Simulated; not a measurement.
Reactions of C2H5AlOS (`OC(S)=[CH][AlH2]`).

Gas-phase electronic energies from the program, PBE0-D4/def2-TZVP geometries. CBS: MP2 limit from def2 TZ/QZ plus the TZ coupled-cluster correction, frozen cores. This one scheme is used for every species. Double bonds are as drawn, so ΔE can hold a change between cis and trans. def2 core potentials past Kr. For Ge, Sn outer-core shells are correlated without core-valence functions, which leaves a few kJ/mol of doubt a bond. Scalar relativity is left out up to krypton. Each species was taken in one conformer, which may not be the lowest.

(1) Order these by ΔE at CCSD(T)/CBS, lowest first. (Estimate.)
A. `O/C(S)=[CH]/[AlH2]` + HCl → `[AlH2][Cl]` + `C=C(O)S`
B. `O/C(S)=[CH]/[AlH2]` + `C=[CH][SnH3]` → `C=[C]([AlH2])[SnH3]` + `C=C(O)S`
C. `O/C(S)=[CH]/[AlH2]` + `C[O][GeH3]` → `C[O][AlH2]` + `O/C(S)=[CH]\[GeH3]`
D. `O/C(S)=[CH]/[AlH2]` + `CC(O)O` → `CC(O)[O][AlH2]` + `C=C(O)S`
E. `O/C(S)=[CH]/[AlH2]` + `N/C=C/C=O` → `N/[C]([AlH2])=C\C=O` + `C=C(O)S`

Largest T1 diagnostic: 0.016, for `N/C=C/C=O`.

## Answers

(1) A (-142.1 kJ/mol), D (-108.5 kJ/mol), C (-87.8 kJ/mol), B (+10.8 kJ/mol), E (+36.2 kJ/mol).

Wall-clock times of runs on species here (2 to 12 atoms): PBE0-D4/def2-TZVP relaxation (13 runs), 0.65 to 62 s each; PBE0-D4/def2-TZVP vibrational analysis (10 runs), 1.5 s to 4.5 min each. They ran on 2 to 4 threads of various AMD EPYC, Arm Neoverse and Intel Xeon processors (where recorded). Some hosts were shared with other jobs. The program was a development build.
